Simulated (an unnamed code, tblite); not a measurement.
Removing and adding an electron: SiF2Me2 (C2H6F2Si). Charge 0, multiplicity 1. Geometry: PBE0-D4/def2-SVP. The unnamed code, gas phase; energy differences of separate SCF runs; the oxidised species was run as a doublet alone; the reduced species was run as a doublet alone.

```xyz
11

Si   -0.620   -0.186   -0.047
F    -1.188   -1.549   -0.720
F    -1.928    0.613    0.487
C     0.203    0.827   -1.356
H     1.085    0.308   -1.760
H     0.532    1.797   -0.953
H    -0.491    1.021   -2.188
C     0.435   -0.636    1.404
H     0.825    0.265    1.902
H     1.293   -1.250    1.090
H    -0.146   -1.210    2.141
```

The xTB rows come from tblite.

(1) Estimate orbital energies and vertical ionisation energies and electron affinities at: GFN1-xTB; GFN2-xTB; PBE-D4/def2-TZVP; PBE-D4/def2-TZVPD; r2SCAN-D4/def2-TZVP; r2SCAN-D4/def2-TZVPD; PBE0-D4/def2-TZVP; PBE0-D4/def2-TZVPD.

Answers

(1) 
```csv
level,−HOMO (eV),vertical IE (eV),−LUMO (eV),vertical EA (eV),HOMO–LUMO gap (eV),IE − EA (eV),remarks
GFN1-xTB,11.88,14.92,4.14,1.21,7.74,13.71,–
GFN2-xTB,11.46,14.67,3.99,0.61,7.47,14.06,–
PBE-D4/def2-TZVP,7.61,10.79,-0.09,–,7.70,–,–
PBE-D4/def2-TZVPD,7.65,–,0.60,-0.86,7.05,–,HOMO above zero (-1 doublet)
r2SCAN-D4/def2-TZVP,7.94,10.97,-0.90,–,8.84,–,–
r2SCAN-D4/def2-TZVPD,7.96,–,-0.16,-1.04,8.12,–,HOMO above zero (-1 doublet)
PBE0-D4/def2-TZVP,9.05,11.21,-0.88,–,9.92,–,–
PBE0-D4/def2-TZVPD,9.07,–,-0.03,-1.01,9.10,–,HOMO above zero (-1 doublet)
```

   A HOMO above zero means that the electron is unbound at that level or that self-interaction error raises the level; the energy of removing that electron tells which. Raw xTB energy differences between charge states are shifted by several eV; the methods need an empirical correction for them. A negative affinity means that the extra electron isn't bound; its size then hangs on the basis.

Timing: runs behind this (inputs of 11 atoms), wall time on Intel Xeon at 2.5 GHz. For example: PBE0-D4/def2-TZVP single point in the unnamed code (2 runs), 4.4 to 10 s each on 4 threads; PBE-D4/def2-TZVPD single point in the unnamed code (2 runs), 7.5 to 13 s each on 4 threads; PBE0-D4/def2-TZVPD single point in the unnamed code (2 runs), 9.5 to 25 s each on 4 threads. Each time covers all that its run computed. The hosts were shared, so the times are rough. The unnamed code was a development build.
